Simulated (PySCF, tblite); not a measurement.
Species: C7H13NOSi.
Geometry (GFN2-xTB, Å), atoms numbered from 1 in this order:
```xyz
23
C7H13NOSi angstrom
C      2.459   -0.658   -0.885
C      1.884   -1.615    0.155
Si     0.754   -0.736    1.412
C      1.159    1.068    2.017
O      1.977    1.593    2.745
C      0.068    1.614    1.251
C     -0.483    0.512    0.642
N     -1.515    0.418   -0.197
C     -1.954   -0.853   -0.708
C     -2.321    1.546   -0.596
H      1.663   -0.185   -1.457
H      3.038    0.126   -0.403
H      3.110   -1.186   -1.580
H      1.338   -2.413   -0.353
H      2.704   -2.097    0.687
H      0.140   -1.722    2.309
H     -0.216    2.653    1.201
H     -2.986   -1.052   -0.402
H     -1.314   -1.644   -0.327
H     -1.915   -0.858   -1.801
H     -2.404    1.581   -1.686
H     -3.328    1.466   -0.175
H     -1.866    2.468   -0.248
```

Method: PBE0/pcSseg-1 in PySCF (dipole) on a GFN2-xTB geometry, gas phase.

Take the most abundant isotopes and a rigid rotor. The values belong to one conformer with, in the numbering `[CH3:1][CH2:2][Si@H:3]1[C:4](=[O:5])[CH:6]=[C:7]1[N:8]([CH3:9])[CH3:10]`, C1–C2–Si3–C4 -36°.

Give the principal moments of inertia and the rotational constants in GHz.

Ia = 364.75, Ib = 564.51, Ic = 768.51 u·Å²; 505379 MHz·u·Å²/I gives 1386, 895.2 and 657.6 MHz, that is A = 1.3856, B = 0.8952, C = 0.6576 GHz.

Classify the top.

An asymmetric top: κ = (2 × 895.2 − 1386 − 657.6)/(1386 − 657.6) = -0.35.

Is it planar, by Δ = Ic − Ia − Ib?

Not planar: Δ = Ic − Ia − Ib = -160.75 u·Å². For a rigid frame Δ = −2 Σ m c², so Σ m c² = 80.38 u·Å² lies off the ab plane: 22.93 from hydrogen and 57.45 from heavier atoms. The atom farthest from that plane is 2.34 Å away.

Give the other two planar moments, Paa and Pbb, and the rms extents of the mass along the axes.

Paa = Σ m a² = (Ib + Ic − Ia)/2 = 484.14 and Pbb = Σ m b² = (Ia + Ic − Ib)/2 = 284.37 u·Å². With the mass M = 155.08 u, the rms extents √(P/M) along a, b and c are 1.77, 1.35, 0.72 Å.

Where do the levels up to J = 3 lie, in MHz?

Above 0(0,0):
J = 1: 1(0,1) 1553, 1(1,1) 2043, 1(1,0) 2281
J = 2: 2(0,2) 4591, 2(1,2) 4911, 2(1,1) 5624, 2(2,1) 7095, 2(2,0) 7163
J = 3: 3(0,3) 9009, 3(1,3) 9176, 3(1,2) 10589, 3(2,2) 11754, 3(2,1) 12062, 3(3,1) 14837, 3(3,0) 14850
Those of J = 1 are B + C, A + C and A + B.

Which types of transition are allowed, and where do some lines up to J = 4 fall?

The dipole components are |μa| = 5.60 D, |μb| = 3.55 D, |μc| = 0.05 D. Intensities carry the squares of the components, which stand as 1.00 : 0.40 : 0.00 (a : b : c). Some lines, for components of 0.1 D or more:

| type | branch | J(Ka,Kc) | MHz | lower level (cm⁻¹) |
| --- | --- | --- | --- | --- |
| a | Q | 3(2,1) ← 3(2,2) | 309 | 0.392 |
| b | Q | 3(2,1) ← 3(1,2) | 1473 | 0.353 |
| b | Q | 2(2,0) ← 2(1,1) | 1539 | 0.188 |
| b | Q | 4(2,2) ← 4(1,3) | 1606 | 0.570 |
| b | Q | 4(1,3) ← 4(0,4) | 2365 | 0.491 |
| b | Q | 3(2,2) ← 3(1,3) | 2578 | 0.306 |
| b | Q | 3(3,0) ← 3(2,1) | 2787 | 0.402 |
| a | R | 2(1,2) ← 1(1,1) | 2868 | 0.068 |
| a | R | 2(1,1) ← 1(1,0) | 3343 | 0.076 |
| b | R | 2(1,2) ← 1(0,1) | 3358 | 0.052 |
| b | R | 3(1,2) ← 2(2,1) | 3494 | 0.237 |
| b | R | 4(2,2) ← 3(3,1) | 3868 | 0.495 |
| b | R | 3(0,3) ← 2(1,2) | 4097 | 0.164 |
| a | R | 3(0,3) ← 2(0,2) | 4418 | 0.153 |
| a | R | 3(2,2) ← 2(2,1) | 4659 | 0.237 |
| a | R | 3(1,2) ← 2(1,1) | 4965 | 0.188 |
| b | R | 4(1,3) ← 3(2,2) | 5345 | 0.392 |
| a | R | 4(0,4) ← 3(0,3) | 5725 | 0.300 |
| b | R | 3(2,2) ← 2(1,1) | 6129 | 0.188 |
| a | R | 4(3,2) ← 3(3,1) | 6317 | 0.495 |
| a | R | 4(2,2) ← 3(2,1) | 6643 | 0.402 |
| b | R | 4(3,2) ← 3(2,1) | 9092 | 0.402 |
| b | R | 4(3,1) ← 3(2,2) | 9484 | 0.392 |

Estimate the classical rotational partition function at 100 K, 298.15 K and 500 K.

Point group C1, symmetry number σ = 1; q = (√π/σ)·√((kT/h)³/(ABC)), k/h = 20836.6 MHz/K: 187000 at 100 K, 961000 at 298.15 K, 2090000 at 500 K.

Its GFN2-xTB frequencies are all real (lowest 24 cm⁻¹). These are rigid-rotor constants of the computed structure; measured ground-state constants (B0) also hold zero-point vibration. A rigid rotor knows nothing of internal rotation, which can split or shift real lines. Quadrupole hyperfine structure (14N) is left out.

Wall-clock with 23 atoms in the input: PBE0/pcSseg-1 NMR shielding in PySCF, 74 s, on one thread of Arm Neoverse V1. The hosts were shared with other jobs.
